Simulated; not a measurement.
Isolated molecules relaxed with PBE0-D4/def2-TZVP; ΔE leaves out vibrations. CBS: MP2 limit from def2 TZ/QZ plus the TZ coupled-cluster correction, frozen cores. For Ga outer-core shells are correlated without core-valence functions, which leaves a few kJ/mol of doubt a bond. Scalar relativity is left out up to krypton. Each species was taken in one conformer, which may not be the lowest.

Consider the redistribution: `O[SiH](O)O` + `C=[CH][GaH][Cl]` → `C=C[SiH](O)O` + `[OH][GaH][Cl]`.

`O[SiH](O)O`:

```xyz
8

O    -0.773    1.339    0.550
Si   -0.108    0.120   -0.303
O    -0.340   -1.369    0.348
O     1.513    0.317   -0.340
H    -0.356    1.580    1.379
H    -0.743    0.210   -1.632
H    -1.233   -1.714    0.370
H     2.041   -0.482   -0.373
```

`C=[CH][GaH][Cl]`:

Z-matrix (Å, degrees):
```
C
C 1 1.332
H 1 1.088 2 122.2
H 1 1.088 2 122.3 3 -180.0
Ga 2 1.937 1 120.6 3 -0.0
H 2 1.087 1 118.9 3 180.0
Cl 5 2.154 2 116.7 1 -179.9
H 5 1.558 2 127.1 1 0.1
```

`C=C[SiH](O)O`:

Z-matrix (Å, degrees):
```
Si
C 1 1.850
O 1 1.645 2 111.7
O 1 1.645 2 105.0 3 122.8
H 1 1.482 2 113.5 3 -116.0
C 2 1.331 1 123.3 3 -125.4
H 2 1.089 1 118.4 3 54.2
H 3 0.959 1 116.8 2 49.8
H 4 0.958 1 117.3 2 173.4
H 6 1.087 2 122.2 1 179.5
H 6 1.086 2 121.3 1 -0.5
```

`[OH][GaH][Cl]`:

Cartesian coordinates in Å:
```
O 0.513 -0.453 -1.185
Ga 0.091 -0.139 0.508
Cl -1.369 1.403 0.808
H 0.040 0.105 -1.807
H 0.726 -0.917 1.677
```

```
          species  CCSD(T)/CBS(def2) energy (Eh)
     `O[SiH](O)O`                     -517.17167
`C=[CH][GaH][Cl]`                    -2462.25636
   `C=C[SiH](O)O`                     -519.23191
  `[OH][GaH][Cl]`                    -2460.17745
```

Work out ΔE.

ΔE = (-519.23191) + (-2460.17745) − (-517.17167) − (-2462.25636) = 0.01867 Eh = +11.7 kcal/mol.

What do rigid-rotor, harmonic-oscillator terms from PBE0-D4/def2-TZVP frequencies (298.15 K, 1 bar) make of the CCSD(T)/CBS value? (Best estimate.)

Computed: ΔZPE = +0.3 kcal/mol, ΔH = +11.8 kcal/mol, ΔS = -7 J/(mol·K), ΔG = +12.3 kcal/mol.

Largest T1 diagnostic among the species: 0.013.

In def2-TZVPP, CCSD(T) changes the Hartree–Fock value by −2.3 kcal/mol (the triples alone add −0.5 kcal/mol) and MP2 changes it by −2.2 kcal/mol. From r2SCAN to r2SCAN0 (25 % exact exchange), in def2-TZVPP and without D4, ΔE moves by +1.1 kcal/mol.

Wall-clock times of runs on species here (5 to 11 atoms): PBE0-D4/def2-TZVPP single point (4 runs), 1.8 to 4.9 s each on 2 to 4 threads; PBE0-D4/def2-TZVP relaxation (4 runs), 13 to 61 s each on 2 to 4 threads; CCSD(T)/def2-TZVPP single point (4 runs), 3.9 s to 2.3 min each on 2 to 4 threads, plus one NVIDIA H100 GPU for one of the runs; PBE0-D4/def2-TZVP vibrational analysis (4 runs), 43 s to 4.6 min each on 2 to 4 threads. The processor was Arm Neoverse V2 (where recorded). Some hosts and some GPUs were shared, so the times are rough. The program was a development build.
